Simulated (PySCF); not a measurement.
H5AsSi, charge +1, doublet, geometry from GFN2-xTB (a state made from the parent by changing its charge; the spin is typed, not shown lowest).

Input for PySCF:
```python
from pyscf import gto, scf, dft

mol = gto.M(
    atom='''
Si   -1.704726    0.108979    0.273784
As    0.822269   -0.038870   -0.188629
H    -2.207446   -0.828925   -0.733907
H    -1.917601    1.540678    0.041462
H    -1.708387   -0.347691    1.671795
H     1.178827   -1.338193    0.453419
H     1.385881    0.731116    0.959020
''',
    basis='cc-pvdz',
    charge=1,
    spin=1,
    verbose=4,
)

mf = dft.UKS(mol)
mf.xc = 'r2scan'
mf.kernel()
```

Question: Give the number of basis functions at the level R2SCAN/cc-pVDZ in PySCF.

Answer: 70

Question: Predict the Mulliken (on the basis functions themselves) charges in atom order from R2SCAN/cc-pVDZ.

Answer: Si1 0.30, As2 0.27, H3 0.06, H4 0.06, H5 0.07, H6 0.12, H7 0.12

Question: Predict the nuclear repulsion energy from R2SCAN/cc-pVDZ.

Answer: 156.4248 Eh

These values belong to the state on which the SCF converged, which isn't shown to be the lowest.
